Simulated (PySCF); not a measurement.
# Spinor energies of Ac⁶³⁺ (actinium, charge +63)

Start: [Ar] 3d8; 3d3/2 filled at m_j = -3/2, -1/2, +1/2, +3/2; 3d5/2 filled at m_j = -1/2, +1/2, +3/2, +5/2. Calculated with PySCF 2.14 in an even-tempered Gaussian basis (15 s from 21 bohr⁻², ratio 2.8; 13 p from 27 bohr⁻², ratio 2.8; 8 d from 27 bohr⁻², ratio 2.8; 3 f from 94 bohr⁻², ratio 3): generalised Hartree-Fock with the X2C-1e Hamiltonian and a Gaussian nucleus; one run each with spin-orbit coupling (SO) switched off, then screened by Boettger's factors.

```tsv
spinor shell	electrons	ε, spin-free (eV)	ε, screened SO (eV)	weight of nominal j (screened SO)	rms radius, screened SO (bohr)
1s1/2	2	-111636.8	-111572.2	1.000	0.0161
2s1/2	2	-24113.5	-24091.9	1.000	0.0648
2p1/2	2	-20961.2	-23365.4	1.000	0.0544
2p3/2	4	-20961.2	-20079.6	1.000	0.0634
3s1/2	2	-8857.7	-8851.3	1.000	0.162
3p1/2	2	-7945.5	-8544.8	1.000	0.153
3p3/2	4	-7945.5	-7719.5	1.000	0.171
3d3/2	4	-7175.1	-7273.5	0.998	0.146
3d5/2	4	-7175.1	-7103.9	0.999	0.150
```

```tsv
quantity	spin-free	screened SO
E (hartree)	-21972.82388	-22041.47762
M_J	4	4
⟨J²⟩	20.000	20.000
⟨L²⟩	12.000	13.422
⟨S²⟩	2.000	1.822
```

Each row is a mean over spinors that exchange with the open shell spreads, by up to 47.146 eV (3p3/2).

Breit and QED terms are absent; they matter most for the inner s and p1/2 levels.

Densities and radii are taken from the X2C orbitals without a picture-change correction, which distorts them close to the nucleus.

Without spin-orbit coupling the j labels of p, d and f shells carry no meaning; the spin-free column gives the mean over the occupied spinors of each nl shell.

Run times: of two timed runs behind this, the shorter took 5.4 s of wall time and the longer 12 s, on one thread of Arm Neoverse V1. The hosts were shared with other jobs. Work shared with other runs, such as the integrals, isn't counted.
